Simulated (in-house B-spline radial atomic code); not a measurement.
**RPA and G0W0 on r2SCAN0: Ra+**

Configuration [Rn] 7s1, highest spin, mean-field start r2SCAN0. Computed with a B-spline radial code for spherical atoms: all electrons, scalar-relativistic (spin-free one-electron X2C), finite nucleus, each spin shell either full or empty, empty states to l = 9 with an (l + 1/2)⁻⁴ tail; G0W0 by contour deformation at full frequency.

Without the two-electron picture change, the correlation of inner shells comes somewhat too large for so heavy an element.

RPA overbinds a lone outer s electron by self-correlation, and G0W0 tends to as well.

Command:
```bash
python run_gw.py task.json out
```
Settings (radii: box in bohr, nucleus in fm):
```
Z                        88
electrons                87
configuration            [Rn] 7s1
hamiltonian              x2c
method                   r2scan0
lmax                     9
rms_radius               5.7211
spin_polarised           True
box_radius               23.78
intervals                69
ion_configuration        [Xe] 4f14 5d10 6s2 6p6
```

Time taken, with all properties: 22 s on 1 thread of Arm Neoverse N1, on a shared host.

Energies (hartree):

```tsv
term	value
mean-field total	-24980.90309
Hartree-Fock functional on these orbitals	-24974.46933
direct second order	-8.6068
second-order exchange	2.125
SOSEX correction	2.0121
```

Task: What is the RPA correlation energy, and what remains with SOSEX?

Result: RPA gives -7.633 hartree (-2.39 eV per electron); RPA + SOSEX gives -5.621, and the second-order doubles -6.4818 hartree (no singles). SOSEX takes back 26 % of the RPA value.

Quasi-particle levels (eV):

```csv
level,occupied,mean field,Σx - vxc,Σc,QP weight,G0W0
7s up,yes,-8.554,-0.90,?,?,?
7s down,no,-5.997,2.00,-1.39,0.899,-5.384
```

G0W0 = mean field + (Σx - vxc) + Σc, with Σc (partial-wave tail included) taken at the quasi-particle energy. Only the outer levels were computed. Levels of low weight are left out.

Task: Where does G0W0 put 7s up?

Result: At -10.523 eV, with Σc = -1.07 eV and a quasi-particle weight of 0.935. The tabulated removal energy is 10.147 eV (NIST, measured); the calculation leaves out spin-orbit coupling, Breit and QED terms, and what these don't explain is the method's own error.

Task: What does it cost to remove one electron (to [Xe] 4f14 5d10 6s2 6p6) by differences of total energies, each species on its own start (correlation terms add to the Hartree-Fock functional)?

Result: r2SCAN0 9.978 eV, Hartree-Fock functional 9.413 eV, + RPA 10.416 eV, + RPA + SOSEX 10.013 eV, + second order 10.502 eV. Tabulated: 10.147 eV (NIST, measured); the calculation leaves out spin-orbit coupling, Breit and QED terms, and what these don't explain is the method's own error.
